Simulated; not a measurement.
Results of a calculation; reference values are marked as such.
Species: Rh+. Configuration: [Kr] 4d7 5s1 (not the ground configuration). Code: a radial shooting solver on a logarithmic mesh with Libxc functionals. Model: scalar-relativistic Kohn-Sham, exchange-only r2SCAN, spin-polarised, spherical densities, finite nucleus; open shells are filled with parallel spins first (spin-orbit coupling, left out, can overturn this in heavy ions); meta-GGA in the generalised Kohn-Sham scheme; Fermi nuclear charge, rms radius 4.4945 fm.

Normalised radial functions P(r) = r R(r), r in bohr:

r	4s up	4p down
0.002639	0.0947	0.0036
0.003549	0.1198	0.0061
0.004733	0.1483	0.0102
0.006313	0.1797	0.0170
0.008419	0.2114	0.0281
0.01123	0.2381	0.0457
0.01498	0.2512	0.0730
0.02014	0.2373	0.1150
0.02686	0.1818	0.1720
0.03582	0.0723	0.2437
0.04778	-0.0897	0.3200
0.06372	-0.2728	0.3746
0.08499	-0.4025	0.3632
0.1143	-0.3706	0.2288
0.1524	-0.1083	-0.0397
0.2033	0.3101	-0.3717
0.2711	0.6200	-0.5807
0.3616	0.5055	-0.4556
0.4823	-0.0914	0.0468
0.6433	-0.8201	0.6881
0.8648	-1.1772	1.0802
1.153	-0.9677	0.9969
1.538	-0.5150	0.6248
2.052	-0.1760	0.2677
2.737	-0.0364	0.0750
3.65	-0.0042	0.0125
4.908	-0.0002	0.0010
6.546	0.0000	0.0000
8.73	0.0000	0.0000

4s up: eigenvalue -97.318 eV, 3 radial nodes at r = 0.0411, 0.165, 0.465 bohr, <r> = 0.984 bohr, 90 % of the charge inside 1.43 bohr. 4p down: eigenvalue -60.826 eV, 2 radial nodes at r = 0.147, 0.472 bohr, <r> = 1.08 bohr, 90 % of the charge inside 1.59 bohr.

The run behind this took 0.15 s of wall time on one thread (processor not recorded).
